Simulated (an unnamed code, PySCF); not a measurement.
Energy difference R1 → P1, each structure at its B3LYP-D3(BJ)/def2-TZVP stationary point, reached from a drawn start; harmonic modes at that level show minima.
R1, ClH7OSiSn (SMILES Cl.[SiH3][O][SnH3]) (charge 0, multiplicity 1):
```xyz
11

Si    -1.6420    -0.5578     0.2143
O     -0.1823     0.1054    -0.1587
Sn     1.6700    -0.1447     0.5654
H     -2.0003    -0.2746     1.6263
H     -2.6549     0.0338    -0.6857
H     -1.6098    -2.0303     0.0328
H      1.4964    -1.3096     1.8019
H      2.5746    -0.6926    -0.7659
H      2.1131     1.3947     1.1356
Cl     0.2926     2.1843    -2.3320
H     -0.0576     1.2913    -1.4339
```
P1, ClH7OSiSn (SMILES O[SiH3].[Cl][SnH3]) (charge 0, multiplicity 1, Z-matrix in Å and degrees):
```
O
H 1 0.9664
Si 1 1.6530 2 117.81
H 3 1.4769 1 105.85 2 178.09
H 3 1.4828 4 109.95 1 -120.79
H 3 1.4838 4 109.62 5 -118.97
Cl 2 2.3979 1 139.66 3 -105.74
Sn 7 2.3825 2 81.32 1 -11.61
H 8 1.6981 7 106.15 2 -59.98
H 8 1.6997 9 115.19 1 -58.62
H 8 1.7076 9 112.70 10 -130.63
```

P less R. No zero-point or thermal terms; no spin–orbit coupling. One arrangement of each flexible species, with no search for the lowest. No counterpoise correction.

Cores are frozen in the correlated methods. In cc and def2 sets filled d and f shells under p-block atoms count as core. CBS: X⁻³ extrapolation of the correlation energy, Hartree–Fock from the larger set.

Codes used: the unnamed code with Gaussian orbitals; PySCF for M06-2X. No computed number here is a measurement. Elements past Kr take the def2 small-core potentials, without spin–orbit coupling.

### Question
What is the computed reaction energy (M06-2X/def2-TZVPPD)?

### Answer
-13.3 kcal/mol

### Question
What is the computed reaction energy (SVWN5/def2-TZVPPD)?

### Answer
-11.2 kcal/mol

### Question
Estimate the reaction energy that MP2/CBS(def2-TZVPPD, def2-QZVPPD) + ΔCCSD(T)/def2-TZVPPD returns for this input.

### Answer
-11.9 kcal/mol
